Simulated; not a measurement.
Results of a calculation; reference values are marked as such.
Polarisability of the dubnium ion Db3+, [Rn] 5f14 6d2, at imaginary frequency. Level of theory: scalar-relativistic Kohn-Sham, LDA (Slater exchange, Perdew-Wang correlation), spin-unpolarised, spherical densities, finite nucleus; Fermi nuclear charge, rms radius 5.96 fm (estimated from 0.836 A^(1/3) + 0.57 fm) (a radial shooting solver on a logarithmic mesh with Libxc functionals). Response by self-consistent Sternheimer equations with the Hartree and adiabatic LDA kernel, the relativistic mass of each level held fixed and spin-orbit coupling left out.

| w (hartree) | alpha1(iw) (bohr^3) |
|---|---|
| 0.00266 | 10.32 |
| 0.0143 | 10.31 |
| 0.0360 | 10.27 |
| 0.0697 | 10.12 |
| 0.118 | 9.770 |
| 0.186 | 9.142 |
| 0.280 | 8.225 |
| 0.413 | 7.111 |
| 0.605 | 5.904 |
| 0.892 | 4.658 |
| 1.35 | 3.412 |
| 2.12 | 2.236 |
| 3.59 | 1.238 |
| 6.94 | 0.5139 |
| 17.5 | 0.1199 |

Static values: alpha1 = 10.32 bohr^3 (1.530 angstrom^3; uncoupled 16.56). C6 = 66.44, triple-dipole C9 = 431.8 atomic units. One-pole (London) frequency 4 C6 / (3 alpha1^2) = 0.831 hartree, against 1.019 for minus the highest occupied eigenvalue.

The calculation behind this took 1.2 s of wall time on one thread (processor not recorded).
